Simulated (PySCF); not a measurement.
This PySCF input asks for the NMR shieldings of `OB(O)[Si@H]1CC[SiH2]O1`, C2H9BO3Si2; the geometry comes from GFN2-xTB.

```python
import basis_set_exchange as bse
import numpy as np
from pyscf import gto, dft
from pyscf.prop import nmr

atoms = """
O     2.334322    1.365730    1.267191
B     2.203926    0.397322    0.319344
O     3.291657   -0.363481    0.072413
Si    0.538523    0.096228   -0.681418
C    -0.604209   -1.383023   -0.217964
C    -1.616474   -0.891842    0.828732
Si   -1.921468    0.958657    0.491886
O    -0.483823    1.319389   -0.190204
H     1.557965    1.904581    1.414587
H     4.059733   -0.134405    0.602568
H     0.533440    0.204642   -2.150966
H    -0.071370   -2.262860    0.144409
H    -1.145377   -1.696158   -1.111835
H    -2.517115   -1.505415    0.814582
H    -1.184198   -1.004547    1.825769
H    -2.980128    1.216056   -0.479097
H    -2.002401    1.791156    1.689555
"""
names = dict.fromkeys(["O", "B", "Si", "C", "H"], "pcSseg-1")
basis = {el: gto.basis.parse(bse.get_basis(n, elements=[el], fmt="nwchem")) for el, n in names.items()}
mol = gto.M(atom=atoms, basis=basis, charge=0, verbose=0)
mf = dft.RKS(mol, xc="PBE0")
mf.grids.level = 2
mf.grids.alignment = dft.numint.BLKSIZE   # the property module wants whole blocks of grid points
mf.conv_tol = 1e-9
mf.kernel()

calc = nmr.RKS(mf)   # GIAO
C = mf.mo_coeff
Co = C[:, mf.mo_occ > 0]
resp = mf.gen_response(singlet=True, hermi=2)
def vind(x):   # induced exchange potential for any number of trial vectors
    d = np.einsum("pi,xij,qj->xpq", C, 2 * x.reshape(-1, C.shape[1], Co.shape[1]), Co, optimize=True)
    return np.einsum("xpq,pi,qj->xij", resp(d - d.transpose(0, 2, 1)), C, Co, optimize=True).ravel()
mo1, _ = nmr.rhf.solve_mo1(calc, with_cphf=vind)
sigma = calc.kernel(mo1)
for i, s in enumerate(sigma):   # ppm
    print("%2d %-2s %9.2f" % (i, mol.atom_pure_symbol(i), np.trace(s) / 3))
```

Problem. Give the expected output.

Solution. 
```
 0 O     177.84
 1 B      70.74
 2 O     195.47
 3 Si    348.73
 4 C     176.48
 5 C     176.48
 6 Si    351.10
 7 O     307.92
 8 H      26.10
 9 H      26.95
10 H      26.46
11 H      30.42
12 H      30.45
13 H      30.56
14 H      30.75
15 H      26.70
16 H      26.54
```

These numbers come from an equivalent density-fitted implementation of the same equations, which agrees with the script to about 0.01 ppm for H and up to a few tenths of a ppm for heavy atoms, so last digits may differ.

Size and cost of the density-fitted run: 195 basis functions, 60 s wall time on 1 thread of an Arm Neoverse N1, shared host; peak memory 0.79 GiB.
